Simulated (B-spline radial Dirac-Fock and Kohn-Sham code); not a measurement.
**How the binding energies of Am⁸⁺ add up**

System: americium as Am⁸⁺, configuration [Xe] 4f14 5d10 5f3 6s2 6p4; nuclear rms radius 5.9048 fm (A = 243).

Method: Dirac-Fock ΔSCF + Breit + QED. Computed with an atomic code on a B-spline grid. Electron correlation is not included. Energies are counted from the vacuum level. Not every subshell is listed.

All terms are in eV, carry their sign (relaxation lowers the binding energy) and add up to the binding energy; ⟨r⟩ is the mean radius of the orbital in the initial state.

```
subshell  −ε (Koopmans)  relaxation    Breit  self-energy  vacuum polarisation  binding energy  ⟨r⟩ (bohr)
      1s       126026.3     -104.14  -537.09      -389.35               101.89        125097.7       0.013
      2s        24119.2      -60.92   -67.75       -65.05                16.50         23942.0       0.054
   2p1/2        23262.8      -67.01  -112.20        -6.72                 2.17         23079.0       0.043
   2p3/2        18763.7      -60.26   -58.36        -6.01                -0.48         18638.6       0.054
      3s         6328.1      -33.16   -13.55       -15.28                 3.88               ?       0.140
   3p1/2         5938.2      -34.85   -22.86        -1.97                 0.56          5879.1       0.131
   3p3/2         4882.6      -31.16   -11.07        -1.60                -0.15          4838.6       0.150
   3d3/2         4272.9      -34.99    -9.91         0.96                -0.17          4228.8       0.130
   3d5/2         4064.3      -33.79    -6.54         0.44                -0.16          4024.2       0.135
      4s         1777.0      -14.03    -3.15        -4.10                 1.05          1756.8       0.304
   4p1/2         1598.2      -14.23    -5.44        -0.44                 0.14          1578.3       0.302
   4p3/2         1315.0      -12.36    -2.24        -0.35                -0.06          1300.0       0.337
   4d3/2         1030.8      -12.69    -1.68         0.30                -0.06          1016.7       0.333
   4d5/2          978.9      -12.14    -0.86         0.17                -0.05           966.0       0.344
   4f5/2          604.1      -13.10    -0.04         0.27                -0.04           591.2       0.330
   4f7/2          590.4      -12.81     0.33         0.22                -0.04           578.1       0.336
      5s          504.9       -4.45    -0.71        -1.03                 0.27           499.0       0.628
   5p1/2          430.9       -4.21    -1.21        -0.07                 0.03           425.4       0.651
   5d3/2          248.2       -2.96    -0.21         0.09                -0.02           245.1       0.796
   5d5/2          237.3       -2.75    -0.05         0.06                -0.02           234.6       0.821
      5f          118.7       -1.51     0.12         0.05                -0.01           117.3       1.066
      6s          163.6       -0.67    -0.16        -0.25                 0.07           162.6       1.298
      6p          127.8       -0.47    -0.15        -0.01                 0.00           127.2       1.538
```

Question: Which binding energy belongs in the row of 3s?

Answer: 6270.0 eV, the sum of the terms in that row (to rounding).

For the deepest level, K (1s), the Breit terms make up -0.429 % of the binding energy, QED -0.230 % and orbital relaxation -0.083 %.

Going to the tabulated ground configuration of the next ion removes an electron from P2,3 (6p), computed at 127.2 eV. NIST lists 125 ± 6 eV as the ionisation energy of this species (theoretical), -2.17 eV from the computed value, within the stated uncertainty.
